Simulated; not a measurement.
Question: Ionisation of neutral mendelevium, [Rn] 5f13 7s2, to [Rn] 5f13 7s1 as the strength of local exchange is varied. All-electron calculation, scalar-relativistic Kohn-Sham, Slater X-alpha exchange (alpha = 2/3 is LDA exchange), no correlation, spin-polarised, spherical densities, point nucleus; open shells are filled with parallel spins first (spin-orbit coupling, left out, can overturn this in heavy ions). Program: a radial shooting solver on a logarithmic mesh with Libxc functionals.

alpha  E(Md) (hartree)  exchange (hartree)  IE (eV)  -e of the level emptied (eV)  <r> of it (bohr)
0.667      -35626.1304           -533.7718    5.787                    3.408 (7s)             3.868
0.668      -35626.9387           -534.5851    5.792                    3.413 (7s)             3.867
0.86       -35782.5010           -691.4544    6.728                    4.385 (7s)             3.663
0.966      -35868.6950           -778.6674    7.279                    4.967 (7s)             3.561
x          -35613.2000           -520.7642    5.713                    3.332 (7s)             3.886

Which alpha was used in the last row?

Answer: alpha = 0.651. NIST Atomic Spectra Database: 6.6 +/- 0.07 eV (semi-empirical). The Delta-SCF value meets it near alpha = 0.83. Open shells are spherical and high-spin; term and fine-structure splittings are not resolved. Spin-orbit splitting is averaged out at the scalar-relativistic level.

Run times: 10 timed runs behind this took 0.46 to 0.56 s of wall time each (median 0.51 s), on one thread (processor not recorded).
